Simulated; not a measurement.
Two members of one family (Same ligands, another metal), computed with an electronic-structure code in the gas phase; def2 core potentials for Ag, Au, no spin–orbit coupling. The two geometries come from different levels. Binding counts from free atoms in the multiplicity of their measured ground term, without zero-point energy. Names give formal oxidation states. The structures are stationary points that may keep the symmetry of their start.

First: Au(CO)(CN) (singlet, charge 0, PBE-D4/def2-SVP geometry).

```xyz
5

Au    0.015    0.001    0.019
C     1.167    0.073    1.579
O     1.846    0.116    2.499
C    -1.165   -0.073   -1.575
N    -1.863   -0.117   -2.522
```

| level | HOMO (eV) | LUMO (eV) | gap (eV) | binding per atom (eV) |
| --- | --- | --- | --- | --- |
| LDA (SPW92)/def2-TZVP | -8.02 | -4.25 | 3.77 | 5.96 |
| PBE-D4/def2-SVP | -7.57 | -3.85 | 3.73 | 5.30 |
| PBE-D4/def2-TZVP | -7.77 | -3.95 | 3.81 | 5.27 |
| B3LYP-D4/def2-TZVP | -8.69 | -3.30 | 5.39 | 4.90 |
| PBE0-D4/def2-SVP | -8.83 | -2.99 | 5.84 | 4.96 |

Metal–donor distances: 2 × C 1.94 to 1.98 Å.

Second: Ag(CO)(CN) (singlet, charge 0, PBE0-D4/def2-SVP geometry).

```xyz
5

Ag   -0.001    0.004   -0.002
C    -1.079    0.387   -1.687
O    -1.675    0.596   -2.617
C     1.070   -0.382    1.672
N     1.685   -0.605    2.634
```

Question: Estimate the same table for the second.

Answer: 
```tsv
level	HOMO (eV)	LUMO (eV)	gap (eV)	binding per atom (eV)
LDA (SPW92)/def2-TZVP	-7.33	-4.31	3.02	5.71
PBE-D4/def2-SVP	-6.86	-3.93	2.92	5.10
PBE-D4/def2-TZVP	-7.06	-4.01	3.05	5.06
B3LYP-D4/def2-TZVP	-8.25	-3.30	4.94	4.73
PBE0-D4/def2-SVP	-8.27	-2.99	5.28	4.79
```

Metal–donor distances: 2 × C 2.02 to 2.04 Å.

Timing: 18 timed runs behind this (inputs of 5 atoms) took 0.5 to 40 s of wall time each (median 1.2 s), on 2 to 4 threads of AMD EPYC 7B13 or AMD EPYC 9R45. Of these: PBE-D4/def2-SVP single point (2 runs), 0.5 to 0.55 s each on 2 to 4 threads; PBE0-D4/def2-SVP relaxation, 8.5 s on 2 threads. The times give a sense of scale, and aren't a controlled comparison. The hosts were shared with other jobs. The program was a development build.
